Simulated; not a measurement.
Reactions of `F[CH]([SiH3])[GeH3]`.

Computed with an electronic-structure code on PBE0-D4/def2-TZVP structures; ΔE is electronic, products minus reactants. CCSD(T)/CBS is the MP2 limit (def2-TZVPP, def2-QZVPP) plus CCSD(T) − MP2 in def2-TZVPP, frozen cores. This one scheme is used for every species, atoms too. No spin–orbit coupling; open shells (•) take unrestricted orbitals. Spin–orbit coupling would lower the free atoms: a little for C, F, Si; clearly for Ge. For Ge outer-core shells are correlated without core-valence functions, so the limit isn't a true one: a few kJ/mol of doubt a bond, and 10 to 20 or more in all where bonds break to atoms. Scalar relativity is left out up to krypton. One conformer a species, not always the lowest.

Question: Order these by ΔE at CCSD(T)/CBS, lowest first. (Best estimate.)
A. `F[CH]([SiH3])[GeH3]` + `O[Si](Cl)(Cl)Cl` → `[SiH3]O[Si](Cl)(Cl)Cl` + `F[CH2][GeH3]`
B. `F[CH]([SiH3])[GeH3]` → `F[CH2][GeH3]` + `[SiH2]`
C. `F[CH]([SiH3])[GeH3]` + H₂O → `O[CH]([SiH3])[GeH3]` + H–F
D. `F[CH]([SiH3])[GeH3]` → C• + F• + Ge• + 7 H• + Si•
E. `F[CH]([SiH3])[GeH3]` + `BC(=C)O` → `BC(=C)[O][GeH3]` + `FC[SiH3]`
F. `F[CH]([SiH3])[GeH3]` + `O=CO` → `O=C[O][GeH3]` + `FC[SiH3]`
G. `F[CH]([SiH3])[GeH3]` → `[CH]F` + `[SiH3][GeH3]`

Answer: A (-1.22 eV), F (-0.55 eV), E (-0.39 eV), C (-0.04 eV), B (+2.32 eV), G (+3.51 eV), D (+35.03 eV).

Largest T1 diagnostic: 0.018, for `[CH]F`.

Wall-clock times of runs on species here (2 to 12 atoms): PBE0-D4/def2-TZVPP single point (15 runs), 0.15 to 15 s each on 2 to 4 threads, plus one NVIDIA H100 GPU for one of the runs; PBE0-D4/def2-TZVP vibrational analysis (11 runs), 0.8 s to 6.5 min each on 2 threads. They ran on various AMD EPYC, Arm Neoverse and Intel Xeon processors (where recorded). Some hosts and some GPUs were shared, so the times are rough. The program was a development build.
